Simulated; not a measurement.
Values are calculated unless marked as measured or tabulated.
Excited configurations of No2+: one electron is placed in a higher orbital outside [Rn] 5f13. The ground configuration is [Rn] 5f14. Level of theory: scalar-relativistic Kohn-Sham, PBE, spin-polarised, spherical densities, finite nucleus; open shells are filled with parallel spins first (spin-orbit coupling, left out, can overturn this in heavy ions); Fermi nuclear charge, rms radius 5.9 fm (estimated from 0.836 A^(1/3) + 0.57 fm) (a radial shooting solver on a logarithmic mesh with Libxc functionals). Excitation = E - E(ground); binding = E(ion) - E, where the ion is the core of charge +3; n* = 3/sqrt(2 binding) in atomic units, and the quantum defect is n - n*.

outer orbital  excitation (eV)  binding (eV)  quantum defect  eigenvalue (eV)  <r> (bohr)
6d                       9.348        19.232           3.477          -14.910       2.482
6f                      20.565         8.015           2.091           -6.452       5.749
7s                       6.769        21.811           4.631          -18.417       3.018
7p                      13.343        15.237           4.165          -12.832       3.955
7d                      19.022         9.557           3.421           -8.055       5.765
7f                      23.217         5.363           2.222           -4.469       9.839

The Delta-SCF ionisation energy is 28.580 eV (NIST Atomic Spectra Database: 25.8 eV, semi-empirical). Self-interaction in the functional shifts the binding energies and quantum defects, so they are the method's values and not measured ones. Open shells are spherical and high-spin; term and fine-structure splittings are not resolved. Spin-orbit splitting is averaged out at the scalar-relativistic level.

Time and hardware: 8 timed runs behind this needed 0.48 to 0.59 s of wall time each (median 0.52 s), on one thread (processor not recorded).
